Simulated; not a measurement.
Correlation energies from several functionals, in hartree. Species: In34+ [Ne] 3s2 3p3; Bh [Rn] 5f14 6d5 7s2; Hs2+ [Rn] 5f14 6d5 7s1; Rb4+ [Ar] 3d10 4s2 4p3; Cd+ [Kr] 4d10 5s1. Calculated with a radial shooting solver on a logarithmic mesh with Libxc functionals: non-relativistic Kohn-Sham, LDA (Slater exchange, Perdew-Wang correlation), spin-polarised, spherical densities, point nucleus. Every spin shell is full or empty, so the densities are truly spherical. Functionals are evaluated on that one density, not self-consistently.

[
 {"functional": "PW92", "In34+": "-1.7448", "Bh": "-11.543", "Hs2+": "-11.559", "Rb4+": "-3.1304", "Cd+": "-4.5067"},
 {"functional": "PZ", "In34+": "-1.7389", "Bh": "-11.554", "Hs2+": "-11.570", "Rb4+": "-3.1244", "Cd+": "-4.5042"},
 {"functional": "PBE", "In34+": "-0.64885", "Bh": "-6.9781", "Hs2+": "-6.9911", "Rb4+": "-1.6456", "Cd+": "-2.5083"},
 {"functional": "PBEsol", "In34+": "-0.77681", "Bh": "-7.7626", "Hs2+": "-7.7714", "Rb4+": "-1.8854", "Cd+": "-2.8391"},
 {"functional": "P86", "In34+": "-0.95098", "Bh": "-7.8090", "Hs2+": "-7.8095", "Rb4+": "-1.8765", "Cd+": "-2.8390"},
 {"functional": "PW91", "In34+": "-0.77776", "Bh": "-7.4595", "Hs2+": "-7.4752", "Rb4+": "-1.7953", "Cd+": "-2.7103"},
 {"functional": "AM05", "In34+": "-1.5891", "Bh": "-10.947", "Hs2+": "-10.971", "Rb4+": "-2.8967", "Cd+": "-4.1967"},
 {"functional": "TPSS", "In34+": "-0.65593", "Bh": "-6.9718", "Hs2+": "-6.9805", "Rb4+": "-1.6488", "Cd+": "-2.5089"},
 {"functional": "r2SCAN", "In34+": "-0.67777", "Bh": "-7.0552", "Hs2+": "-7.0485", "Rb4+": "-1.6652", "Cd+": "-2.5202"},
 {"functional": "Tao-Mo", "In34+": "-0.60630", "Bh": "-6.8538", "Hs2+": "-6.8672", "Rb4+": "-1.5750", "Cd+": "-2.4222"}
]

Timing: 5 timed runs behind this needed 0.15 to 0.46 s of wall time each (median 0.3 s), on one thread (processor not recorded).
